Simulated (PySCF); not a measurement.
Compound: cyclopropylboronic acid, C₃H₇BO₂.
SMILES with atom numbers: `[OH:1][B:2]([OH:3])[CH:4]1[CH2:5][CH2:6]1` (hydrogens: H7 on O1; H8 on O3; H9 on C4; H10, H11 on C5; H12, H13 on C6)

Computed by this run: PBE0-D3(BJ)/def2-TZVP geometry optimisation, gas phase in PySCF 2.14.0; density fitting, grid level 2; the optimiser is geomeTRIC in internal coordinates, started from a GFN2-xTB structure.

The end geometry, which sets the zero of energy:
```
atom  x, y, z in Å
O1      0.4888    1.7911   -1.6210
B2      0.2387    0.5741   -1.0405
O3      0.1999   -0.5160   -1.8611
C4     -0.0003    0.3774    0.4783
C5     -0.9873   -0.6807    0.9315
C6      0.4620   -0.9084    1.1332
H7      0.5015    2.5135   -0.9916
H8      0.3560   -0.2794   -2.7791
H9      0.0464    1.2550    1.1169
H10    -1.4889   -1.2481    0.1578
H11    -1.5955   -0.4496    1.7969
H12     0.8585   -0.8377    2.1383
H13     0.9553   -1.6317    0.4965
```

**Question.** These geometries come from the run, each turned onto the end geometry. Order them by energy, lowest first.
A.
```
atom  x, y, z in Å
O1      0.6187    1.7560   -1.6078
B2      0.1507    0.5952   -1.0437
O3     -0.0047   -0.4733   -1.8832
C4     -0.0175    0.3839    0.4802
C5     -0.9679   -0.7188    0.9210
C6      0.4880   -0.8750    1.1449
H7      0.6328    2.4895   -0.9913
H8      0.3035   -0.2743   -2.7712
H9     -0.0087    1.2614    1.1207
H10    -1.4066   -1.2944    0.1156
H11    -1.6255   -0.5248    1.7592
H12     0.8406   -0.7700    2.1636
H13     1.0319   -1.5962    0.5481
```
B.
```
atom  x, y, z in Å
O1      0.5784    1.7746   -1.6035
B2      0.2075    0.5778   -1.0468
O3      0.0801   -0.4957   -1.8795
C4     -0.0532    0.3847    0.4687
C5     -0.9813   -0.7191    0.9248
C6      0.4763   -0.8697    1.1412
H7      0.6759    2.4767   -0.9588
H8      0.2711   -0.2656   -2.7926
H9     -0.0451    1.2682    1.1008
H10    -1.4434   -1.3141    0.1471
H11    -1.6075   -0.5191    1.7846
H12     0.8639   -0.7610    2.1469
H13     1.0123   -1.5785    0.5231
```
C.
```
atom  x, y, z in Å
O1      0.5931    1.7631   -1.6136
B2      0.2143    0.5756   -1.0427
O3      0.0676   -0.4813   -1.8940
C4     -0.0504    0.3812    0.4737
C5     -0.9824   -0.7228    0.9343
C6      0.4758   -0.8717    1.1447
H7      0.6719    2.4766   -0.9791
H8      0.2722   -0.2424   -2.8021
H9     -0.0479    1.2647    1.1061
H10    -1.4387   -1.3176    0.1529
H11    -1.6140   -0.5254    1.7905
H12     0.8578   -0.7575    2.1521
H13     1.0159   -1.5831    0.5332
```
D.
```
atom  x, y, z in Å
O1      0.4945    1.7985   -1.6134
B2      0.2391    0.5745   -1.0631
O3      0.2008   -0.4889   -1.8944
C4     -0.0070    0.3579    0.4764
C5     -0.9928   -0.6873    0.9486
C6      0.4620   -0.9119    1.1503
H7      0.5171    2.5390   -1.0109
H8      0.3618   -0.2645   -2.8114
H9      0.0423    1.2446    1.1030
H10    -1.4921   -1.2686    0.1899
H11    -1.6074   -0.4525    1.8047
H12     0.8679   -0.8356    2.1480
H13     0.9491   -1.6459    0.5286
```
E.
```
atom  x, y, z in Å
O1      0.6116    1.7719   -1.5990
B2      0.2143    0.5788   -1.0478
O3      0.0397   -0.4895   -1.8818
C4     -0.0396    0.3835    0.4691
C5     -0.9794   -0.7198    0.9306
C6      0.4791   -0.8706    1.1350
H7      0.6499    2.4882   -0.9632
H8      0.2739   -0.2735   -2.7881
H9     -0.0405    1.2663    1.1024
H10    -1.4285   -1.3117    0.1433
H11    -1.6196   -0.5239    1.7810
H12     0.8517   -0.7556    2.1455
H13     1.0223   -1.5848    0.5291
```

**Answer.** B (0.003 eV), C (0.006 eV), E (0.012 eV), D (0.021 eV), A (0.056 eV).

In the order of the answer:

```
step  E above end (eV)  largest force (eV/Å)  rms force component (eV/Å)  rms distance from end (Å)  rms bond change (Å)  bond most changed (Å)
   4             0.003                  0.06                       0.019                      0.090                0.001           C4–C5 -0.004
   3             0.006                  0.17                       0.059                      0.094                0.001           B2–C4 +0.002
   2             0.012                  0.32                       0.094                      0.094                0.002           C4–C5 +0.005
   0             0.021                  0.96                       0.217                      0.027                0.009           B2–C4 +0.024
   1             0.056                  0.92                       0.191                      0.101                0.002           C4–C5 +0.005
```

The cost below is that of the whole optimisation. Hardware: one thread, AMD EPYC 7R43 (x86_64), shared host with 256 logical CPUs at a one-minute load of 24. Cost: 2.5 min of wall time, 0.92 GiB resident at most.
